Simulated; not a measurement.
Lr I, 103 electrons, occupied as [Rn] 5f14 7s2 7p1. Method: scalar-relativistic Kohn-Sham, r2SCAN, spin-polarised, spherical densities, finite nucleus; open shells are filled with parallel spins first (spin-orbit coupling, left out, can overturn this in heavy ions); meta-GGA in the generalised Kohn-Sham scheme; Fermi nuclear charge, rms radius 5.95 fm (estimated from 0.836 A^(1/3) + 0.57 fm); hard spherical wall at 1.5 bohr; computed with a radial shooting solver on a logarithmic mesh with Libxc functionals.

Unscreened Slater integrals over Kohn-Sham orbitals (hartree). They are taken over the spin-up orbitals. Empty in this configuration: 6d.

integral      value
F0(7p,7p)    1.0015
F2(7p,7p)   0.46032
F0(7p,7s)   0.99092
G1(7p,7s)   0.57206
F0(7p,6p)   0.96214
F2(7p,6p)   0.45849
G0(7p,6p)  0.093785
G2(7p,6p)   0.12827
F0(7p,5f)    1.0360
F2(7p,5f)   0.49130
G2(7p,5f)   0.11365
G4(7p,5f)   0.13097
F0(7p,6d)   0.97731
F2(7p,6d)   0.44935
G1(7p,6d)   0.12487
G3(7p,6d)   0.12826
F0(7s,7s)   0.98197
F0(7s,6p)   0.95398
G1(7s,6p)   0.12094
F0(7s,5f)    1.0261
G3(7s,5f)   0.13572
F0(7s,6d)   0.96841
G2(7s,6d)   0.16228
F0(6p,6p)   0.94299
F2(6p,6p)   0.51216
F0(6p,5f)   0.99941
F2(6p,5f)   0.49958
G2(6p,5f)   0.24950
G4(6p,5f)   0.22051
F0(6p,6d)   0.95152
F2(6p,6d)   0.49142
G1(6p,6d)   0.59416
G3(6p,6d)   0.38452
F0(5f,5f)    1.0955
F2(5f,5f)   0.60101
F4(5f,5f)   0.41337
F6(5f,5f)   0.31173
F0(5f,6d)    1.0125
F2(5f,6d)   0.48469
F4(5f,6d)   0.30877
G1(5f,6d)   0.17433
G3(5f,6d)   0.19227
G5(5f,6d)   0.17250
F0(6d,6d)   0.96492
F2(6d,6d)   0.48295
F4(6d,6d)   0.34028

Derived for the open shells (J is the average intra-shell exchange parameter used in DFT+U). 7p: J = F2/5 = 0.09206 hartree.

Cost: the run behind this needed 0.3 s of wall time on one thread (processor not recorded).
